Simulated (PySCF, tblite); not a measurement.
Compound: C3H12BGeN.
Geometry (GFN2-xTB, Å), atoms numbered from 1 in this order:
```
atom  x, y, z in Å
C1    -1.2169    1.1357   -0.7545
C2    -0.3386    0.1739    0.0244
C3    -1.1802   -0.7285    0.9053
N4     0.4299   -0.6967   -0.9306
B5     1.8472   -0.8901   -0.1939
Ge6    1.3805    0.8038    0.9382
H7    -1.9588    0.6136   -1.3669
H8    -0.6128    1.7722   -1.4026
H9    -1.7464    1.7837   -0.0605
H10   -1.6810   -0.1333    1.6649
H11   -0.5488   -1.4553    1.4131
H12   -1.9427   -1.2651    0.3320
H13    0.5835   -0.1762   -1.7900
H14   -0.0624   -1.5572   -1.1718
H15    1.8452   -1.8743    0.4599
H16    2.7441   -0.8042   -0.9586
H17    1.4694    2.2652    0.4870
H18    0.9801    1.0390    2.3930
```

Jobs on this species (18 atoms, 74 electrons) with PySCF (density fitting) and tblite. Hardware of each: an Arm Neoverse N1 with one thread, on a shared host. Other jobs ran on the host; a repeat could differ by tens of per cent or more.

Task: Rank these jobs by wall time, shortest first.
A. PBE0/pcSseg-1; shieldings, ring-centre shieldings, charges and field gradients; 186 basis functions
C. CAM-B3LYP/def2-SVPD; 8 singlets by full TDDFT, 3 Tamm–Dancoff triplets, polarisability, density and orbital grids written; 234 basis functions

Result: A (59 s), C (2.1 min).

All jobs:

| level and settings | work | basis functions | SCF cycles | wall time |
| --- | --- | --- | --- | --- |
| PBE0/pcSseg-1 | shieldings, ring-centre shieldings, charges and field gradients | 186 | 12 | 59 s |
| CAM-B3LYP/def2-SVPD | 8 singlets by full TDDFT, 3 Tamm–Dancoff triplets, polarisability, density and orbital grids written | 234 | 11 | 2.1 min |
